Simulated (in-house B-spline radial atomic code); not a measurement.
## Ionising the radon ion Rn³⁺ with different functionals

Computed with an all-electron radial atomic-structure program (B-spline basis): four-component Dirac-Coulomb Hamiltonian, Fermi nucleus of rms radius 5.6915 fm, spin-restricted, spherical fractional occupations for the functionals, and exact exchange of hybrids averaged over the configuration. The ionisation energy is the difference of two self-consistent energies, [Xe] 4f14 5d10 6s2 6p3 → [Xe] 4f14 5d10 6s2 6p2, without Breit or QED terms; ε is the level of the shell that loses the electron (mean over j). The electron is taken from both j subshells in proportion to 2j + 1, so the result is a j average, not the step between ground levels.

| method | rung | ΔSCF (eV) | -ε(6p) (eV) |
| --- | --- | --- | --- |
| B97-1 | global hybrid | 39.88 | 35.97 |
| BHandHLYP | global hybrid | 39.94 | 37.57 |
| wB97X | range-separated hybrid | 39.88 | 38.68 |
| HSE06 | range-separated hybrid | 39.98 | 35.87 |

Q: Among the functionals, which spreads more, the ΔSCF values or the orbital energies?

A: The orbital energies: ΔSCF values span about 0.10 eV and the orbital energies 2.81 eV; here energy differences depend much less on the functional than eigenvalues do.

Q: How do they compare with the NIST value?

A: NIST lists 37 eV ± 1.7 (tabulated theory, ground level to ground level). Errors run from +2.98 to +3.08 eV; all lie within about twice that uncertainty, so the table can't rank the methods.

Time and hardware: 4 timed runs behind this took 4.8 to 22 s of wall time each, on one thread (processor not recorded).
